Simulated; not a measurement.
Species: the tungsten ion W21+. Configuration: [Kr] 4d10 4f7. Calculated with a radial shooting solver on a logarithmic mesh with Libxc functionals: scalar-relativistic Kohn-Sham, r2SCAN, spin-polarised, spherical densities, finite nucleus; open shells are filled with parallel spins first (spin-orbit coupling, left out, can overturn this in heavy ions); meta-GGA in the generalised Kohn-Sham scheme; Fermi nuclear charge, rms radius 5.3658 fm.

Unscreened Slater integrals over Kohn-Sham orbitals (hartree). They are taken over the spin-up orbitals.

\begin{tabular}{lr}
integral & value \\ \hline
F0(4f,4f) & 1.8821 \\
F2(4f,4f) & 0.97360 \\
F4(4f,4f) & 0.62941 \\
F6(4f,4f) & 0.45855 \\
F0(4f,4d) & 1.8699 \\
F2(4f,4d) & 0.93974 \\
F4(4f,4d) & 0.61201 \\
G1(4f,4d) & 1.0488 \\
G3(4f,4d) & 0.69392 \\
G5(4f,4d) & 0.50116 \\
F0(4f,4p) & 1.9043 \\
F2(4f,4p) & 0.97124 \\
G2(4f,4p) & 0.82894 \\
G4(4f,4p) & 0.59007 \\
F0(4f,4s) & 1.9516 \\
G3(4f,4s) & 0.71453 \\
F0(4d,4d) & 1.8805 \\
F2(4d,4d) & 0.96351 \\
F4(4d,4d) & 0.65122 \\
F0(4d,4p) & 1.9124 \\
F2(4d,4p) & 0.98720 \\
G1(4d,4p) & 1.2450 \\
G3(4d,4p) & 0.78870 \\
F0(4d,4s) & 1.9565 \\
G2(4d,4s) & 0.98112 \\
F0(4p,4p) & 1.9493 \\
F2(4p,4p) & 1.0228 \\
F0(4p,4s) & 1.9954 \\
G1(4p,4s) & 1.3546 \\
F0(4s,4s) & 2.0463 \\
\end{tabular}

Derived for the open shells (J is the average intra-shell exchange parameter used in DFT+U). 4f: F4/F2 = 0.646, F6/F2 = 0.471, J = (286 F2 + 195 F4 + 250 F6)/6435 = 0.08016 hartree.

The run behind this took 0.18 s (wall time) on one thread (processor not recorded).
